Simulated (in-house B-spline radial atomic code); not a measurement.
## How G0W0 and RPA depend on the start: the oganesson ion Og⁶⁺

Configuration [Rn] 5f14 6d10 7s2. Computed with an all-electron radial atomic-structure program (B-spline basis): all electrons, scalar-relativistic (spin-free one-electron X2C), finite nucleus, each spin shell either full or empty, empty states to l = 9 with an (l + 1/2)⁻⁴ tail; G0W0 by contour deformation at full frequency.

The configuration is carried over from the isoelectronic series.

Without the two-electron picture change, the correlation of inner shells comes somewhat too large for so heavy an element.

```
            start  mean-field 7s (eV)  G0W0 (eV)  QP weight  RPA correlation (Eh)
     Hartree-Fock              -92.28     -94.35      0.979               -10.798
         LDA VWN5              -87.91     -94.61      0.969                -11.37
              PBE              -87.48     -94.54      0.969               -11.366
             PBE0              -89.01     -94.45      0.972               -11.213
           r2SCAN              -87.80          ?          ?                     ?
            HSE06              -88.55     -94.47      0.971               -11.223
  B3LYP (VWN-RPA)              -88.80     -94.55      0.971               -11.244
             SCAN              -87.49     -94.49      0.970               -11.288
             TPSS              -87.38     -94.53      0.969               -11.345
        BHandHLYP              -90.41     -94.46      0.975               -11.069
        CAM-B3LYP              -90.54     -94.53      0.974               -11.195
          LC-wPBE              -91.83     -94.44      0.975               -11.221
            wB97X              -91.33          ?          ?                     ?
           PBEsol              -87.57     -94.55      0.969               -11.368
             BLYP              -87.38     -94.62      0.969               -11.367
          r2SCAN0              -89.27     -94.46      0.973               -11.141
LDA exchange-only              -86.26     -94.71      0.968               -11.369
```

(1) What G0W0 level, weight and RPA correlation energy follow from the wB97X start?

(2) What G0W0 level, weight and RPA correlation energy follow from the r2SCAN start?

(3) How much of the dependence on the start does G0W0 remove?

Results:

(1) G0W0 level -94.37 eV, weight 0.975, RPA correlation -11.179 hartree.

(2) G0W0 level -94.53 eV, weight 0.971, RPA correlation -11.261 hartree.

(3) The mean-field levels span 6.03 eV and the G0W0 levels 0.362 eV.

Timing: 14 timed runs behind this took 25 to 34 s of wall time each (median 31 s), on one thread (processor not recorded).
